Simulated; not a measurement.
Values are calculated unless marked as measured or tabulated.
U, 92 electrons, occupied as [Rn] 5f3 7s2 6f1 (not the ground configuration).

Code: a radial shooting solver on a logarithmic mesh with Libxc functionals. Model: scalar-relativistic Kohn-Sham, SCAN, spin-unpolarised, spherical densities, finite nucleus; meta-GGA in the generalised Kohn-Sham scheme; Fermi nuclear charge, rms radius 5.8571 fm.

Energy parts (eV):
part                       energy
total                  -760978.15
kinetic                 893753.80
electron-nucleus      -1924621.91
Hartree                 282761.57
exchange-correlation    -12871.62

Orbitals (lengths in bohr, moments of r in powers of bohr; r(max) is where P^2 peaks):
orbital  occ.  eigenvalue (eV)      <r^2>    r(max)       <r^4>
1s          2        -116051.5  0.0002620  0.008129   1.962e-07
2s          2        -21741.27   0.003910   0.04828  0.00002683
2p          6        -18071.34   0.003496   0.04126  0.00002442
3s          2        -5509.991    0.02502    0.1366   0.0009449
3p          6        -4486.689    0.02684    0.1393    0.001128
3d         10        -3593.659    0.02239    0.1141   0.0008741
4s          2        -1416.766     0.1156    0.3045     0.01908
4p          6        -1081.162     0.1347    0.3250     0.02647
4d         10        -740.9720     0.1473    0.3283     0.03343
4f         14        -381.6946     0.1473    0.2859     0.03881
5s          2        -319.6322     0.4986    0.6337      0.3482
5p          6        -216.2292     0.6327    0.7038      0.5716
5d         10        -106.1132     0.8854    0.7944       1.186
6s          2         -53.8941      2.427     1.347       8.489
6p          6         -29.1568      3.721     1.614       20.80
5f          3          -8.8718      2.634     1.065       15.80
7s          2          -8.4946      14.92     3.272       325.7
6f          1          -0.3873      365.3     17.04      183700

The highest occupied level is 6f at -0.387 eV. Summed over all electrons, <r^2> = 448.9 bohr^2, which gives a Langevin (diamagnetic) susceptibility term of -356 x 10^-6 cm^3/mol.

Empty levels of this run are not shown, since the potential may be unsettled where no density lies.

Cost: the run behind this took 0.29 s (wall time) on one thread of Arm Neoverse V2. The host was shared, so the time is rough.
